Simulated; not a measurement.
Computed with an electronic-structure code on PBE0-D4/def2-TZVP structures; ΔE is electronic, products minus reactants. CBS: MP2 limit from def2 TZ/QZ plus the TZ coupled-cluster correction, frozen cores. This one scheme is used for every species. DFT in def2-TZVPP. For Br outer-core shells are correlated without core-valence functions, which leaves a few kJ/mol of doubt a bond. Scalar relativity is left out up to krypton. Each species was taken in one conformer, which may not be the lowest.

`C=[N][AlH][SiH2]Br` + `C=N` → `C=N[SiH2]Br` + `C=[N][AlH2]`  (cleavage of the Si–Al bond)

| level | ΔE (kJ/mol) |
| --- | --- |
| revPBE | -11.8 |
| r2SCAN0 | -28.7 |
| HF/def2-QZVPP | -47.1 |
| CCSD/CBS(def2) | -30.3 |

(1) What does CCSD(T)/CBS give? (Best estimate.)

Largest T1 diagnostic among the species: 0.015.

Results:

(1) Computed: -28.7 kJ/mol. The listed levels differ from it by 16.9, 0.0, -18.4, -1.6 kJ/mol.

At CCSD(T), def2-SVP lies +6.9 kJ/mol from the extrapolated value and def2-TZVPP +1.1 kJ/mol. From PBE to PBE0 (25 % exact exchange), in def2-TZVPP and without D4, ΔE moves by −4.7 kJ/mol.

CCSD(T)/CBS has its own doubt, a few kJ/mol and more with outer-core shells, so smaller differences from it don't rank the levels.

Wall-clock times of runs on species here (5 to 10 atoms): PBE0-D4/def2-TZVPP single point (4 runs), 0.8 to 4.8 s each; PBE0-D4/def2-TZVP vibrational analysis (4 runs), 11 s to 3.6 min each. They ran on 2 to 4 threads of Arm Neoverse V1 or Arm Neoverse V2 (where recorded). Some hosts were shared, so the times are rough. The program was a development build.
